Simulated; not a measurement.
Starting geometry of a relaxation: H6Si4, drawn as [SiH][SiH]1[SiH2][SiH2]1.

```xyz
10

Si     2.3663    -0.7029     0.7727
Si    -0.7370     1.2218     0.1014
Si    -1.2998    -0.9405     0.1938
Si     0.6790    -0.3349    -0.6429
H      3.4299     0.2822     0.5275
H     -1.4140     1.9732    -0.9657
H     -0.3564     1.8002     1.3985
H     -1.2224    -1.5250     1.5408
H     -2.2788    -1.3503    -0.8238
H      0.8333    -0.4238    -2.1025
```
Charge 0, spin multiplicity 1.

The numbers are results of PBE0/def2-TZVP, restricted, not measurements.

After 34 energy evaluations the energy has fallen by 48.6 kcal/mol and it rearranges, SMILES [SiH]1=[SiH][SiH2][SiH2]1. Against the intended bonding: No longer counted as bonds: Si2–Si4 (2.23 → 3.22 Å). Newly counted as bonds: Si1–Si2 (3.71 → 2.31 Å). The end point (C2v): minimum.

Final geometry:
```xyz
10

Si     1.6676     0.5941    -0.1659
Si    -0.3658     1.2342     0.7206
Si    -1.2295    -0.8119    -0.0657
Si     0.8814    -1.2685    -0.8818
H      3.0049     1.2415    -0.2129
H     -0.9853     2.4452     0.1130
H     -0.4038     1.3965     2.2011
H     -1.7227    -1.7283     1.0003
H     -2.3050    -0.6808    -1.0881
H      1.4583    -2.4220    -1.6208
```

On the way the run lingered on a plateau 17.3 kcal/mol above its end. Bonds are judged by distance (1.2 times the sum of covalent radii, 1.32 for bridging hydrogen, 1.5 where pieces are held stiffly; atoms across a flat four-ring of two O, N, S or halogen bridges, and doubly bridged s-block atoms, are not joined).
